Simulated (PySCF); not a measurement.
Cartesian coordinates (Å):
```xyz
1

Br     0.0000     0.0000     0.0000
```
Charge 0, spin multiplicity 2.

Problem. What is the computed total energy and highest occupied spin orbital (PySCF with PBE-D3(BJ)/def2-TZVP)?

Solution. 
The total energy comes out as -2573.7208 Ha. The highest occupied spin orbital comes out as -7.43 eV.
